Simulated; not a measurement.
Results of a calculation; reference values are marked as such.
Isoelectronic series with 36 electrons, each ion in its NIST ground configuration. Level of theory: scalar-relativistic Kohn-Sham, r2SCAN, spin-unpolarised, spherical densities, finite nucleus; meta-GGA in the generalised Kohn-Sham scheme; Fermi nuclear charge, rms radius of each element as measured or else 0.836 A^(1/3) + 0.57 fm (a radial shooting solver on a logarithmic mesh with Libxc functionals). Total energies (hartree) and mean radii <r> (bohr):

| ion | configuration | E (hartree) | 4p | 4s | 3d | 3p |
|---|---|---|---|---|---|---|
| Kr | [Kr] | -2790.72841 | 1.935 | 1.581 | 0.5557 | 0.5398 |
| Ru8+ | [Kr] | -4515.21805 | 1.031 | 0.9671 | 0.3823 | 0.4014 |
| Te16+ | [Kr] | -6700.64531 | 0.7357 | 0.7077 | 0.2931 | 0.3173 |
| Nd24+ | [Kr] | -9366.5025 | 0.5752 | 0.5585 | 0.2380 | 0.2614 |
| Er32+ | [Kr] | -12539.5305 | 0.4723 | 0.4597 | 0.2003 | 0.2214 |
| Os40+ | [Kr] | -16255.0648 | 0.4001 | 0.3887 | 0.1728 | 0.1914 |
| Po48+ | [Kr] | -20559.4589 | 0.3463 | 0.3346 | 0.1518 | 0.1680 |
| U56+ | [Kr] | -25513.9720 | 0.3046 | 0.2917 | 0.1352 | 0.1492 |
| Fm64+ | [Kr] | -31204.8092 | 0.2711 | 0.2564 | 0.1217 | 0.1337 |
| Hs72+ | [Kr] | -37750.4148 | 0.2435 | 0.2264 | 0.1105 | 0.1207 |

Time and hardware: 10 timed runs behind this took 0.09 to 0.12 s of wall time each (median 0.11 s), on one thread (processor not recorded).
